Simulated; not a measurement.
Candidate structures and what became of them. ClH5O2Si2. Multiplicity 1 throughout.

The numbers are results of B3LYP (VWN5)/def2-TZVP, restricted as run, not measurements.

```tsv
	start	first stationary point	final structure	point group	ΔE (kcal/mol)
A	O[Si](O)([SiH3])Cl	first-order saddle (Cs; mode on H; against the end: another conformation, Cl–Si–O–H torsions 172° against 29/68°)	same bonds	C1	26.1
B	O[SiH](O)[SiH2]Cl	very flat minimum	same bonds	C1	32.9
C	O[SiH2][Si@H](O)Cl	minimum	same bonds	C1	35.5
D	O[SiH2]O[SiH2]Cl	minimum	same bonds	C1	0.0
```

A symmetric start tends to keep its symmetry and may stop on a saddle point; such points were followed down their imaginary modes. ΔE is the electronic energy of the final structure above the lowest one found. Bonds are judged by distance (1.2 times the sum of covalent radii, 1.32 for bridging hydrogen, 1.5 where pieces are held stiffly; atoms across a flat four-ring of two O, N, S or halogen bridges, and doubly bridged s-block atoms, are not joined). A few starts can't show that the lowest structure is among them. Each isomer stands in the conformation that its start led to.
